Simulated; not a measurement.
Species: Bi. Configuration: [Hg] 6p3 (the NIST ground configuration). All-electron calculation, scalar-relativistic Kohn-Sham, exchange-only r2SCAN, spin-polarised, spherical densities, finite nucleus; open shells are filled with parallel spins first (spin-orbit coupling, left out, can overturn this in heavy ions); meta-GGA in the generalised Kohn-Sham scheme; Fermi nuclear charge, rms radius 5.5211 fm. Program: a radial shooting solver on a logarithmic mesh with Libxc functionals.

Local quantities along the radius. ELF = 1/(1 + alpha^2) is the electron localisation function; alpha = (tau - tau_W)/tau_unif compares the Pauli kinetic energy density with that of the uniform gas (summed over spins). tau is taken from the large components.

r (bohr)    ELF    alpha
0.001307  0.999  0.02447
0.001533  0.999  0.02620
0.001785  0.999  0.02829
0.002078  0.999  0.03093
0.002439  0.999  0.03451
0.002839  0.998  0.03894
0.003305  0.998  0.04476
0.003848  0.997  0.05254
0.004516  0.996  0.06381
0.005257  0.994  0.07887
0.00612   0.990   0.1004
0.007182  0.982   0.1341
0.008361  0.968   0.1830
0.009733  0.937   0.2585
0.01133   0.876   0.3761
0.0133    0.756   0.5681
0.01548   0.592   0.8296
0.01802   0.436    1.138
0.02115   0.344    1.382
0.02462   0.344    1.380
0.02866   0.427    1.159
0.03337   0.561   0.8843
0.03916   0.686   0.6773
0.04558   0.740   0.5923
0.05307   0.721   0.6213
0.06227   0.609   0.8007
0.0725    0.446    1.114
0.0844    0.350    1.363
0.09825   0.397    1.232
0.1153    0.563   0.8817
0.1342    0.690   0.6702
0.1563    0.704   0.6479
0.1834    0.560   0.8858
0.2135    0.340    1.392
0.2485    0.299    1.530
0.2893    0.483    1.034
0.3395    0.677   0.6903
0.3953    0.717   0.6284
0.4601    0.633   0.7621
0.54      0.434    1.142
0.6286    0.311    1.488
0.7318    0.393    1.243
0.852     0.585   0.8415
0.9998    0.669   0.7038
1.164     0.620   0.7821
1.355     0.501   0.9976
1.59      0.386    1.261
1.851     0.368    1.310
2.155     0.464    1.075
2.509     0.611   0.7981
2.944     0.711   0.6372
3.427     0.725   0.6164
3.99      0.663   0.7129
4.682     0.510   0.9804
5.451     0.298    1.534
6.346     0.119    2.723
7.387     0.031    5.550
8.669     0.005    13.86
10.09     0.001    39.75

On this mesh the ELF has minima near r = 0.021, 0.084, 0.25, 0.63, 1.9 bohr, which separate the shells, and maxima near 0.046 (0.74), 0.16 (0.70), 0.40 (0.72), 1.00 (0.67), 3.4 (0.72).

Timing: the run behind this needed 0.34 s of wall time on one thread (processor not recorded).
